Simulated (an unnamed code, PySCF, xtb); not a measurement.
Breaking the Ga1–H2 bond in ClGaH2 (SMILES [Cl][GaH2]) (multiplicity 1 held, fragments rigid). Energies count from the point at 1.557 Å.
Geometry at that point (charge 0, multiplicity 1):
```xyz
4

Ga    -0.00290    -0.23189    -0.67117
H     -1.40910    -0.31185    -1.33456
H      1.39794    -0.58224    -1.25326
Cl     0.00594     0.47545     1.37612
```

```
level                                     energy at R = 4.982 Å (kcal/mol)  cost
----------------------------------------  --------------------------------  ----
GFN2-xTB                                                             86.72     -
R-HF/3-21G                                                          165.93     -
U-HF/LANL2DZ                                                         62.24     -
R-HF/def2-TZVPP                                                     157.33     -
U-HF/def2-TZVPP                                                      63.63     -
R-PBE/def2-TZVPP                                                    104.43    ×1
U-PBE/def2-TZVPP                                                     78.08     -
R-r2SCAN/def2-TZVPP                                                 114.25    ×2
U-r2SCAN/def2-TZVPP                                                  79.71     -
R-B3LYP/def2-TZVPP                                                  115.23  ×0.7
U-B3LYP/def2-TZVPP                                                   80.72     -
R-wB97X-V/def2-TZVPP                                                146.70    ×2
U-wB97X-V/def2-TZVPP                                                 84.30     -
R-MP2/def2-TZVPP                                                    112.81     -
U-MP2/def2-TZVPP                                                     79.11     -
R-SCS-MP2/def2-TZVPP                                                105.16     -
U-SCS-MP2/def2-TZVPP                                                 82.14     -
R-CCSD/def2-TZVPP                                                    90.80     -
U-CCSD/def2-TZVPP                                                    81.95     -
R-CCSD(T)/def2-TZVPP                                                 74.00    ×3
U-CCSD(T)/def2-TZVPP                                                 81.93     -
CASSCF(2,2)/def2-TZVPP                                               73.86     -
SC-NEVPT2 on CASSCF(2,2)/def2-TZVPP                                  78.73     -
FIC-NEVPT4(SD) on CASSCF(2,2)/def2-TZVPP                             81.90     -
FIC-MRCISD on CASSCF(2,2)/def2-TZVPP                                 81.55     -
FIC-MRCISD+Q on CASSCF(2,2)/def2-TZVPP                               82.52     -
```

The rows run from 62.24 (U-HF/LANL2DZ) to 165.93 kcal/mol (R-HF/3-21G). In def2-TZVPP the value moves R-HF 157.33, R-MP2 112.81, R-CCSD 90.80, R-CCSD(T) 74.00, a shift of -83.33 from R-HF to R-CCSD(T). At this distance R-CCSD ends too high and R-CCSD(T) falls too low (U-CCSD(T) gives 81.93, FIC-MRCISD+Q 82.52): this is a failure of coupled cluster on a closed-shell reference for a broken bond, and neither value is the bond's true energy. The 4 U-functionals in def2-TZVPP without D3 or D4 span 6.22, from U-PBE to U-wB97X-V.

R- and RO- levels are restricted; in cc, def2 and unpolarised 6-31G sets they are followed outwards from rest. Unrestricted levels (U-) break spin symmetry where that is lower. Active spaces are followed from a long bond inwards. Curves can end on different states.

Cores are frozen in the correlated methods. Filled d and f shells under p-block atoms count as core. Rows in 3-21G, LANL2DZ carry no dispersion term and start afresh at each structure; the Pople sets are all-electron and without relativity. LANL2DZ brings its own core potentials from Na on.

Doubts at one or more of the structures used: a restricted determinant that unrestricted orbitals would lower (R-HF/3-21G, R-HF/def2-TZVPP, R-PBE/def2-TZVPP, R-r2SCAN/def2-TZVPP, R-B3LYP/def2-TZVPP, R-wB97X-V/def2-TZVPP, R-MP2/def2-TZVPP, R-SCS-MP2/def2-TZVPP, R-CCSD/def2-TZVPP, R-CCSD(T)/def2-TZVPP); a spin-contaminated determinant (U-HF/LANL2DZ, U-HF/def2-TZVPP, U-PBE/def2-TZVPP, U-r2SCAN/def2-TZVPP, U-B3LYP/def2-TZVPP, U-wB97X-V/def2-TZVPP, U-MP2/def2-TZVPP, U-SCS-MP2/def2-TZVPP, U-CCSD/def2-TZVPP, U-CCSD(T)/def2-TZVPP); other coupled-cluster roots lie near (R-CCSD/def2-TZVPP, R-CCSD(T)/def2-TZVPP); T1 above 0.05 (R-CCSD/def2-TZVPP, R-CCSD(T)/def2-TZVPP).

Run with the unnamed code (Gaussian orbitals); PySCF for 3-21G rows, LANL2DZ rows; xtb for the GFN methods. Each number belongs to the level named beside it. The GFN methods have no spin term and hold the electronic entropy of 300 K.

Costs are rough ratios of core time to R-PBE/def2-TZVPP (about 3 s over the structures, on one shared machine); a dash marks a level with no comparable run of its own.

The unnamed code is a first-principles code.
